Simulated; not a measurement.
Input (wB97X/def2-TZVPD):

Input:
```yaml
crystal:
  periodic: [false, false, false]
  atoms:
    - {symbol: B, position_ang: [-0.00000000, -0.00000000, -0.00000000]}
    - {symbol: H, position_ang: [-1.17431516, -0.12460512, -0.26830153]}
    - {symbol: H, position_ang: [0.45972053, -0.54977214, 0.97618434]}
    - {symbol: H, position_ang: [0.71459463, 0.67437726, -0.70788281]}
basis:
  gaussian:
    orbitals: def2-TZVPD
hamiltonian:
  xc: {name: wB97X}
total_charge: -1
magnetization: {spin_polarized: true, initial_magnetization: 1}
```

Output:

```
WARN dft: RAYON_NUM_THREADS=1 ignored (pool sized by the plan → 1); use --threads N
Functional definition: wB97X
integrals: 0.01 GiB planned
318 factors; their error is unknown
integrals: 0.05 GiB planned
169 factors; integrals over basis functions are off by at most 8.6e-6 eV
mean field: 0.19 GiB planned
mean field evaluation 1: about -723.4000 eV, gradient 5.2e0 eV
mean field evaluation 2: about -723.6369 eV, gradient 1.5e0 eV
mean field evaluation 4: about -723.6582 eV, gradient 1.1e-1 eV
mean field evaluation 8: about -723.6525 eV, gradient 1.3e-2 eV
mean field evaluation 16: about -723.6525 eV, gradient 4.6e-5 eV
mean field -723.65251781 eV, -26.5937395202 hartree, gradient 4.6e-5 eV, S^2 0.753390; 1 other end points of the search recorded, 0 dependent functions left out
reference -723.65250104 eV, -26.5937389039 hartree; 5, 4 occupied and 59, 60 virtual orbitals, 318 factors
Total energy: -723.65250104 eV, -26.5937389039 hartree
```
